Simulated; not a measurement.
Task: Coulomb parameter of the 5f shell of the berkelium ion Bk3+ in the model configuration [Rn] 5f7 6d1, as a second difference U = [E(n + 0.25) + E(n - 0.25) - 2 E(n)] / (0.25)^2 with all orbitals relaxed. "Bare": the charge of the atom changes with n. "Screened": the 6d shell takes up the change at fixed total charge, which measures U(5f,5f) + U(6d,6d) - 2 U(5f,6d). Calculated with a radial shooting solver on a logarithmic mesh with Libxc functionals: scalar-relativistic Kohn-Sham, r2SCAN, spin-unpolarised, spherical densities, finite nucleus; meta-GGA in the generalised Kohn-Sham scheme; Fermi nuclear charge, rms radius 5.82 fm (estimated from 0.836 A^(1/3) + 0.57 fm). Estimate both.

Result: U(bare) = 15.380 eV, U(screened by 6d) = 2.808 eV, against the Slater integral F0(5f,5f) = 22.034 eV with frozen orbitals.

Time and hardware: 5 timed runs behind this took 0.17 s of wall time each, on one thread (processor not recorded).
